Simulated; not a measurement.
Reactions of `[OH][In]([OH])[Br]`.

Calculated with an electronic-structure code (gas phase, PBE0-D4/def2-TZVP geometries, no zero-point term in ΔE). CCSD(T)/CBS adds triple-zeta CCSD(T) − MP2 to the extrapolated MP2 energy (def2 sets, frozen cores). This one scheme is used for every species. DFT in def2-TZVPP. No spin–orbit coupling; open shells (•) take unrestricted orbitals. def2 core potentials past Kr. For Br, I, In, Sn, Zr outer-core shells are correlated without core-valence functions, which leaves a few kJ/mol of doubt a bond. Scalar relativity is left out up to krypton. Each species was taken in one conformer, which may not be the lowest.

```tsv
reaction	PBE0-D4 (kJ/mol)	CCSD(T)/CBS(def2) (kJ/mol)
`[OH][In]([OH])[Br]` + `CSB(F)F` → `[OH][In]([F])[Br]` + `CSB(O)F`	-14	-11
`[OH][In]([OH])[Br]` + H₂O → `[OH][In]([OH])[OH]` + HBr	115	110
`[OH][In]([OH])[Br]` + `[CH3][Sn][SH]` → `[OH][In]([OH])[SH]` + `[CH3][Sn][Br]`	-4	-5
`[OH][In]([OH])[Br]` + `C[O][Zr]([CH3])([I])[I]` → `C[O][In]([OH])[Br]` + `[CH3][Zr]([OH])([I])[I]`	24	23
`[OH][In]([OH])[Br]` + `[OH][In]([SH])[Cl]` → `[OH][In]([SH])[Br]` + `[OH][In]([OH])[Cl]`	1	1
`[OH][In]([OH])[Br]` → `[OH][In][Br]`• + `[OH]`•	336	372
`[OH][In]([OH])[Br]` + CH₃OH → `C[O][In]([OH])[Br]` + H₂O	6	1
`[OH][In]([OH])[Br]` + `COBBr` → `[OH][In]([Br])[Br]` + `COBO`	-161	-153
`[OH][In]([OH])[Br]` + CH₃OH → `C[O][In]([OH])[OH]` + HBr	123	114
`[OH][In]([OH])[Br]` + H–F → `[OH][In]([F])[Br]` + H₂O	-26	-22
```

Largest T1 diagnostic: 0.018, for `[OH][In][Br]`•.

Wall-clock times of runs on species here (2 to 12 atoms): PBE0-D4/def2-TZVPP single point (24 runs), 0.15 to 13 s each on 2 to 4 threads, plus one NVIDIA H100 GPU for 2 of the runs; PBE0-D4/def2-TZVP vibrational analysis (17 runs), 0.8 s to 4.6 min each on 2 to 4 threads, plus one NVIDIA H100 GPU for 2 of the runs. They ran on various AMD EPYC and Arm Neoverse processors (where recorded). Some hosts and some GPUs were shared, and the program was a development build.
